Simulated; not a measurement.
Results of a calculation; reference values are marked as such.
Kinetic energies: the exact non-interacting value of the Kohn-Sham orbitals and orbital-free approximations, in hartree. Species: Bh [Rn] 5f14 6d5 7s2; C2+ [He] 2s2; Nd50+ [Ne]. Level of theory: non-relativistic Kohn-Sham, exchange-only B88, spin-polarised, spherical densities, point nucleus (a radial shooting solver on a logarithmic mesh with Libxc functionals). Every spin shell is full or empty, so the densities are truly spherical. Functionals are evaluated on that one density, not self-consistently.

functional,Bh,C2+,Nd50+
exact,36734.5,36.3996,6688.94
Thomas-Fermi,35196,32.583,6291.2
von Weizsacker,11786,33.010,3708.1
TF + vW,46982,65.592,9999.3
TF + vW/9,36505,36.250,6703.2
TF + vW/5,37553,39.184,7032.8
LC94,36751,36.256,6745.8
APBEK,36755,36.265,6749.8
revAPBEK,36799,36.552,6770.6
Perdew 92,36508,36.258,6704.0
Thakkar,36424,36.332,6721.1
Pearson,36460,34.741,6641.9
LKT,41978,55.260,8598.2
PG1,40811,52.607,8252.2
DePristo-Kress,36663,35.750,6748.1
Ernzerhof,36571,36.973,6757.1

Cost: 3 timed runs behind this took 0.07 to 0.35 s of wall time each, on one thread (processor not recorded).
